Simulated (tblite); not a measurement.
A geometry optimisation, step by step.

Species: C₆H₁₃NOSi.
SMILES with atom numbers: `[CH3:1][C:2]#[C:3][CH2:4][Si@H:5]([NH2:6])[O:7][CH2:8][CH3:9]` (hydrogens: H10, H11, H12 on C1; H13, H14 on C4; H15 on Si5; H16, H17 on N6; H18, H19 on C8; H20, H21, H22 on C9)

Computed with GFN2-xTB (tblite), gas phase: L-BFGS steps from a force-field or distance-geometry start until the largest atomic force falls under 0.01 eV/Å. 3 of its 283 geometries are shown.

Step 0: E = -766.1231 eV, largest atomic force 2.199 eV/Å
```
atom  x, y, z in Å  |  force x, y, z in eV/Å
C1      4.462    0.099    0.880   -0.508  -0.107  -0.802
C2      3.138   -0.452    0.507    0.739   0.182   0.190
C3      2.068   -0.924    0.240   -0.668  -0.503  -0.196
C4      0.732   -1.466   -0.093    1.444  -1.323   0.869
Si5    -0.356   -0.140   -0.753   -0.341   2.159  -0.241
N6      0.673    1.183   -1.380   -1.216  -0.641  -0.600
O7     -1.506    0.462    0.347    1.326  -0.808  -1.387
C8     -2.773    0.145   -0.146   -0.777  -0.415   0.154
C9     -3.861    0.635    0.784   -1.239  -0.266   0.912
H10     5.206   -0.073    0.077   -0.467  -0.065   0.285
H11     4.373    1.190    0.993    0.017  -0.435   0.241
H12     4.825   -0.395    1.781   -0.099   0.243   0.021
H13     0.801   -2.267   -0.862    0.343   0.480   0.368
H14     0.323   -1.990    0.797    0.237   0.460  -0.314
H15    -1.113   -0.734   -1.879    0.023  -0.031   0.009
H16     0.043    1.992   -1.580    1.151  -0.761  -0.113
H17     1.216    0.872   -2.227   -0.852   0.811   1.272
H18    -2.906    0.652   -1.110   -0.036  -0.427  -0.089
H19    -2.877   -0.975   -0.259    0.110   1.006  -0.155
H20    -4.479    1.410    0.295    0.436  -0.225   0.481
H21    -4.559   -0.205    1.044    0.583   0.727  -0.183
H22    -3.440    0.999    1.742   -0.204  -0.059  -0.720
```

Step 141: E = -767.1094 eV, largest atomic force 0.048 eV/Å
```
atom  x, y, z in Å  |  force x, y, z in eV/Å
C1      4.370   -0.185    0.723   -0.018   0.004   0.003
C2      2.970   -0.494    0.511   -0.025   0.000  -0.003
C3      1.808   -0.748    0.354    0.010  -0.004   0.006
C4      0.404   -1.016    0.153   -0.010  -0.007  -0.006
Si5    -0.352    0.055   -1.240    0.017   0.007   0.024
N6      0.412    1.588   -1.089   -0.019   0.012  -0.042
O7     -1.936    0.355   -1.052    0.015  -0.029   0.024
C8     -2.922   -0.344   -0.346   -0.001   0.011  -0.045
C9     -3.457    0.497    0.806    0.014  -0.008  -0.021
H10     4.957   -0.461   -0.153   -0.011  -0.001   0.006
H11     4.491    0.882    0.908    0.009   0.018  -0.016
H12     4.750   -0.730    1.588    0.018  -0.031   0.007
H13     0.278   -2.075   -0.080    0.000  -0.021   0.027
H14    -0.124   -0.823    1.091    0.022  -0.005   0.002
H15    -0.191   -0.643   -2.527   -0.013   0.004   0.010
H16     0.127    2.336   -1.699   -0.023   0.007   0.017
H17     1.415    1.577   -0.995   -0.003   0.021   0.001
H18    -3.733   -0.573   -1.049    0.008  -0.005  -0.002
H19    -2.527   -1.292    0.039   -0.002   0.018  -0.017
H20    -3.880    1.422    0.425   -0.008   0.002  -0.009
H21    -4.223   -0.055    1.344    0.000   0.013   0.005
H22    -2.647    0.747    1.485    0.021  -0.005   0.029
```

Step 282: E = -767.1998 eV, largest atomic force 0.008 eV/Å
```
atom  x, y, z in Å  |  force x, y, z in eV/Å
C1      4.471   -0.205    0.612   -0.002   0.001  -0.003
C2      3.073   -0.556    0.459    0.000   0.002   0.000
C3      1.919   -0.861    0.340   -0.003  -0.003   0.000
C4      0.523   -1.195    0.184    0.001  -0.004   0.003
Si5    -0.359   -0.063   -1.081    0.006   0.001   0.002
N6     -0.102    1.525   -0.448    0.003   0.000   0.000
O7     -1.936   -0.394   -1.272    0.000  -0.003  -0.003
C8     -2.980   -0.493   -0.347   -0.002  -0.003  -0.007
C9     -3.288    0.834    0.333   -0.001  -0.001   0.003
H10     5.016   -0.436   -0.303    0.001  -0.003  -0.001
H11     4.570    0.862    0.819    0.000  -0.003   0.004
H12     4.914   -0.765    1.436    0.003   0.003  -0.001
H13     0.445   -2.236   -0.138    0.002  -0.002   0.000
H14     0.038   -1.121    1.161    0.001   0.005   0.002
H15     0.055   -0.335   -2.455    0.001   0.001  -0.002
H16    -0.538    2.305   -0.915    0.000   0.002   0.001
H17     0.836    1.770   -0.172   -0.002  -0.001  -0.001
H18    -3.856   -0.842   -0.907    0.000   0.003   0.004
H19    -2.733   -1.248    0.409    0.002   0.003  -0.003
H20    -3.530    1.584   -0.415   -0.002  -0.004   0.001
H21    -4.131    0.718    1.008   -0.004   0.004   0.003
H22    -2.419    1.170    0.891   -0.003   0.001  -0.001
```

**Question.** Summarise the path.

**Answer.** The energy falls by 1.0767 eV from step 0 to step 282; nine tenths of that is first reached at step 110. It rises by more than 0.2 meV at step 2. The largest force goes from 2.199 to 0.008 eV/Å. Among the bonds Si5–O7 changes most, from 1.701 to 1.623 Å; the atoms move by 1.063 Å rms after alignment.

What follows is the cost of the whole relaxation. On one thread, Arm Neoverse N1 (aarch64), shared host with 64 logical CPUs at a one-minute load of 61, this took 4.7 s of wall time.
